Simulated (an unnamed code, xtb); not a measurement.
One start relaxed at several levels (xtb for GFN2-xTB, else the unnamed code in def2-TZVP; the unnamed code runs unrestricted): [digermane]+ (intended: bonds 1 Ge–Ge, 6 Ge–H), flat 2D drawing taken as the geometry.

```xyz
8

Ge     0.0622    -0.8682     0.7969
Ge    -0.0624     0.8682    -0.7969
H      0.1413    -1.9709     1.8091
H     -1.3594    -0.6102     1.1890
H      1.4850    -1.1263     0.4045
H     -0.1415     1.9710    -1.8092
H      1.3600     0.6101    -1.1892
H     -1.4852     1.1263    -0.4044
```
Charge +1, spin multiplicity 2.

Saddle points are followed down their imaginary modes. Bonds are judged by distance (1.2 times the sum of covalent radii, 1.32 for bridging hydrogen, 1.5 where pieces are held stiffly; atoms across a flat four-ring of two O, N, S or halogen bridges, and doubly bridged s-block atoms, are not joined).

The multiplicity alone is fixed; the levels may sit in different spatial states.

```tsv
level	first stationary point	lowering from it (kcal/mol)	final structure	point group	Ge–H bonds (Å)	lowest mode (cm⁻¹)	rough cost (core-s, shared machine)
GFN2-xTB	first-order saddle, 76i cm⁻¹	0.4	same bonds	D3d	1.510	78	-
PBE	no bound minimum reached, the pieces drift apart (imaginary modes left, in cm⁻¹: 23i, 13i, 13i; the symmetry of the start may hold them in an orientation that does not bind)	0.0	separated GeH3 + GeH3 (closest contact H···H 14.8 Å, total charge +1)	D2h	1.528 to 1.529	-	200
B3LYP (VWN5)	not tested (no Hessian)	0.0	separated GeH3 + GeH3 (closest contact H···H 13.3 Å, total charge +1)	C2v	1.519 to 1.520	-	300
```

GFN2-xTB: This xTB method has no spin polarisation; the multiplicity only sets the occupations.
GFN2-xTB: At the first point: The run left the plane of its flat start without a push: numerical noise or an electronic solution of lower symmetry broke it.
PBE: Another start of this set ends 13.4 kcal/mol lower at this level (the intended structure, bonds 1 Ge–Ge, 6 Ge–H; D3d).
PBE, B3LYP (VWN5): At the end point <S²> = 0.75.
PBE, B3LYP (VWN5): Charge and spin on each piece are not read from the run, but the two pieces have the same Ge–H lengths, the sign of a charge shared equally rather than GeH3+ and GeH3. This is the delocalisation error of these functionals: the half-charged pieces repel, and the separated pair lies too low, so its height above the bound ion is no dissociation energy.
PBE, B3LYP (VWN5): Distances between the pieces and their soft modes are only loosely converged.
B3LYP (VWN5): Another start of this set ends 17.3 kcal/mol lower at this level (the intended structure, bonds 1 Ge–Ge, 6 Ge–H; D3d).
